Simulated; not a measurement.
Reaction (substitution at a C–C bond): `C[SiH2]C(C)F` + `OC#C[SiH3]` → `COC#C[SiH3]` + `C[SiH2]CF`

Computed with an electronic-structure code on PBE0-D4/def2-TZVP structures; ΔE is electronic, products minus reactants. CCSD(T)/CBS is the MP2 limit (def2-TZVPP, def2-QZVPP) plus CCSD(T) − MP2 in def2-TZVPP, frozen cores. DFT in def2-TZVPP. B3LYP here is the variant with VWN-RPA as its local correlation; programs differ in this. One conformer a species, not always the lowest.

```
             level  ΔE (kcal/mol)  difference from CCSD(T)/CBS
           PBE0-D4           12.6                         -0.1
          B3LYP-D4           10.9                         -1.8
           ωB97M-V           12.6                         -0.1
            B2PLYP           10.9                         -1.8
               PBE           11.6                         -1.1
           r2SCANh           12.2                         -0.5
         CAM-B3LYP           10.7                         -2.0
           LC-ωPBE           12.5                         -0.2
RPA@PBE/def2-TZVPP           10.7                         -2.0
     CCSD/def2-SVP           12.1                         -0.6
    MP2/def2-TZVPP           12.8                          0.1
   CCSD/def2-TZVPP           12.0                         -0.7
     HF/def2-QZVPP            8.7                         -4.0
    MP2/def2-QZVPP           13.1                          0.4
     MP2/CBS(def2)           13.4                          0.7
    CCSD/CBS(def2)           12.5                         -0.2
       CCSD(T)/CBS           12.7                            0
```

Largest T1 diagnostic among the species: 0.013.

In def2-TZVPP, CCSD(T) changes the Hartree–Fock value by +3.3 kcal/mol (the triples alone add +0.1 kcal/mol) and MP2 changes it by +3.9 kcal/mol. Leaving LDA and LC-ωPBE aside and taking each functional with its dispersion term where it has one, the values, not all of them listed here, spread over 2.2 kcal/mol, from BLYP-D4 to PBE-QIDH. LDA lies +2.3 kcal/mol from PBE without D4. The D4 term adds +0.9 kcal/mol with B3LYP and +0.5 kcal/mol with PBE0; it sums over pairs of atoms, weighted by their polarisabilities, and B3LYP, whose exchange is more repulsive, gets the larger term.

CCSD(T)/CBS has its own doubt, a few kJ/mol and more with outer-core shells, so smaller differences from it don't rank the levels.

Wall times of runs on species here (8 to 14 atoms): BLYP-D4/def2-TZVPP single point (4 runs), 1.6 to 2.8 s each; PBE0-D4/def2-TZVPP single point (4 runs), 2.2 to 3.8 s each; B3LYP-D4/def2-TZVPP single point (4 runs), 3 to 6.5 s each; wB97M-V/def2-TZVPP single point (4 runs), 8.5 to 18 s each; MP2/def2-QZVPP single point (4 runs), 13 to 37 s each; CCSD(T)/def2-TZVPP single point (4 runs), 41 s to 8.8 min each. They ran on 2 to 4 threads of Arm Neoverse V1 or Arm Neoverse V2 (where recorded). Some hosts were shared, and the program was a development build.
